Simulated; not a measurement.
Polarisabilities and homonuclear dispersion coefficients (atomic units). All-electron calculation, scalar-relativistic Kohn-Sham, PBE, spin-polarised, spherical densities, finite nucleus; open shells are filled with parallel spins first (spin-orbit coupling, left out, can overturn this in heavy ions); Fermi nuclear charge, rms radius of each element as measured or else 0.836 A^(1/3) + 0.57 fm. Program: a radial shooting solver on a logarithmic mesh with Libxc functionals. Response by self-consistent Sternheimer equations with the Hartree and adiabatic LDA kernel, the relativistic mass of each level held fixed and spin-orbit coupling left out. For heavy and open-shell atoms this level of theory can miss by tens of per cent. "Uncoupled" leaves out the induced potential. Quadrupole and octupole values are given only where no p, d or f shell is open.

species	configuration	alpha1 (bohr^3)	alpha1, uncoupled	alpha2 (bohr^5)	alpha3 (bohr^7)	C6	C8	recommended alpha1
Tc2+	[Kr] 4d5	9.262	13.16	-	-	49.77	-	-
Sr2+	[Kr]	5.934	9.380	18.11	116.6	29.51	502.8	-
Ac3+	[Rn]	10.05	17.06	42.51	328.1	79.77	1732	-
Po	[Hg] 6p4	49.41	77.22	-	-	-	-	44 +/- 4
Si+	[Ne] 3s2 3p1	18.90	31.08	-	-	99.13	-	-
Cd+	[Kr] 4d10 5s1	21.99	34.75	111.8	1226	131.0	3761	-

Recommended values: Schwerdtfeger and Nagle, table of static dipole polarisabilities (2023 update), measured or computed.

Timing: 6 timed runs behind this took 0.36 to 3.3 s of wall time each (median 1.3 s), on one thread (processor not recorded).
